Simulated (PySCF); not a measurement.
B(Cl)(Me)(OMe) (C2H6BClO), SMILES CB(OC)Cl. Atoms are numbered in the order given.

```xyz
11

B     -0.0867     0.0695     0.1798
Cl     1.0091     1.4826     0.1117
C     -1.1124    -0.0174     1.3685
H     -1.7347    -0.9241     1.3849
H     -1.7841     0.8574     1.3324
H     -0.5772     0.0544     2.3299
O      0.0698    -0.8083    -0.8245
C     -0.6606    -1.9996    -1.0275
H     -1.3246    -1.8783    -1.8984
H      0.0478    -2.8139    -1.2430
H     -1.2688    -2.2788    -0.1532
```

The structure is a stationary point at B3LYP-D3(BJ)/def2-SVP. This is a generated structure with no PubChem entry under its InChIKey; it may be hypothetical. Other conformers were not sampled.

The numbers are results of r2SCAN/def2-TZVP (PySCF), not measurements.

ESP charges are fitted to the potential on shells at 1.4 to 2.0 van der Waals radii. Atomic charges (e):

| atom | Mulliken | IAO | Löwdin | ESP fit | meta-Löwdin |
|---|---|---|---|---|---|
| B1 | 0.27 | 0.37 | -1.09 | 0.54 | ___ |
| Cl2 | -0.20 | -0.14 | 0.51 | -0.25 | -0.14 |
| C3 | -0.42 | -0.62 | -0.28 | -0.55 | -0.49 |
| H4 | 0.10 | 0.15 | 0.13 | 0.14 | ___ |
| H5 | 0.14 | 0.18 | 0.16 | 0.14 | ___ |
| H6 | 0.14 | 0.18 | 0.16 | 0.13 | ___ |
| O7 | -0.23 | -0.36 | 0.36 | -0.35 | ___ |
| C8 | -0.14 | -0.20 | -0.29 | -0.08 | -0.12 |
| H9 | 0.12 | 0.15 | 0.11 | 0.10 | 0.12 |
| H10 | 0.12 | 0.16 | 0.11 | 0.11 | 0.13 |
| H11 | 0.09 | 0.13 | 0.11 | 0.07 | 0.11 |

What belongs in the gaps? (The exact figures need the calculation; the answer reports its results.)


- B1, meta-Löwdin: 0.32
- H4, meta-Löwdin: 0.12
- H5, meta-Löwdin: 0.15
- H6, meta-Löwdin: 0.15
- O7, meta-Löwdin: -0.34

Give the Mayer and Wiberg (Löwdin basis) orders of the bonds. (An estimate is asked for; the answer gives what the named calculation found.)


```csv
bond,Mayer,Wiberg
B1–Cl2,1.23,2.04
B1–C3,1.02,1.35
C3–H4,0.96,0.87
C3–H5,0.94,0.85
C3–H6,0.95,0.85
B1–O7,1.36,1.93
O7–C8,0.89,1.40
C8–H9,0.97,0.93
C8–H10,0.97,0.94
C8–H11,0.97,0.92
```
